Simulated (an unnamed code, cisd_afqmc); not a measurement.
System: GaH2F, charge 0, singlet. GaH2F (SMILES [F][GaH2]).
B3LYP-D3(BJ)/def2-TZVP minimum from the unnamed code:
```xyz
4

Ga    -0.1560    -0.2939     0.1074
H      0.6274    -1.0434     1.2237
H     -1.4956    -0.5922    -0.6263
F      0.6339     1.1941    -0.4361
```
Charge 0, spin multiplicity 1.

Atomisation energy term by term, kcal/mol (programs: unnamed code, cisd_afqmc). Radicals and triplets start from unrestricted determinants; spin-orbit coupling is neglected. Cores are frozen in correlated methods (noble-gas shells, and filled d and f shells in the p block). No relativity. AFQMC is phaseless with a CISD trial state; ± is one standard error, without the phaseless bias. Outlying blocks are dropped, and bars are widened where a walk drifts. Over all cases where full CI ran beside it in this data, AFQMC minus full CI had a median of +0.1 mEh and passed +0.4 mEh in a tenth of the cases. CBS(X,Y): correlation extrapolated as X^-3, Hartree-Fock from the larger set (Q,5: extrapolated as (X+1)exp(-9√X)). A bracket is a step between two methods taken in the basis named. For partners of very few electrons the exact lower level stands in for a higher one.

```csv
term,basis,kcal/mol
Hartree-Fock,"CBS(cc-pVQZ,cc-pV5Z)",183.23
CCSD correlation,"CBS(cc-pVQZ,cc-pV5Z)",65.49
(T),"CBS(cc-pVQZ,cc-pV5Z)",3.71
CCSDT(Q) - CCSD(T),cc-pVQZ,0.03
CCSDTQ - CCSDT(Q),cc-pVDZ,-0.04
minus zero-point energy,"B3LYP-D3(BJ)/def2-TZVP, harmonic",-9.37
sum: D0,,243.1
```

The step beyond CCSD(T) by other levels: CCSDTQ in cc-pVDZ 0.33; AFQMC/CISD in cc-pVDZ 0.36 ± 0.19; CCSDT(Q) in cc-pVDZ 0.38; CCSDT(Q) in cc-pVTZ 0.07 kcal/mol.
